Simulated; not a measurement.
Values are calculated unless marked as measured or tabulated.
Polarisability of the polonium ion Po+, [Hg] 6p3, at imaginary frequency. Code: a radial shooting solver on a logarithmic mesh with Libxc functionals. Model: scalar-relativistic Kohn-Sham, PBE, spin-unpolarised, spherical densities, finite nucleus; Fermi nuclear charge, rms radius 5.5628 fm. Response by self-consistent Sternheimer equations with the Hartree and adiabatic LDA kernel, the relativistic mass of each level held fixed and spin-orbit coupling left out.

| w (hartree) | alpha1(iw) (bohr^3) |
|---|---|
| 0.00266 | 27.17 |
| 0.0143 | 27.13 |
| 0.0360 | 26.95 |
| 0.0697 | 26.38 |
| 0.118 | 25.06 |
| 0.186 | 22.62 |
| 0.280 | 18.99 |
| 0.413 | 14.62 |
| 0.605 | 10.34 |
| 0.892 | 6.811 |
| 1.35 | 4.225 |
| 2.12 | 2.428 |
| 3.59 | 1.199 |
| 6.94 | 0.4472 |
| 17.5 | 0.1054 |

Static values: alpha1 = 27.17 bohr^3 (4.026 angstrom^3; uncoupled 43.22).

The run behind this took 1 s of wall time on one thread (processor not recorded).
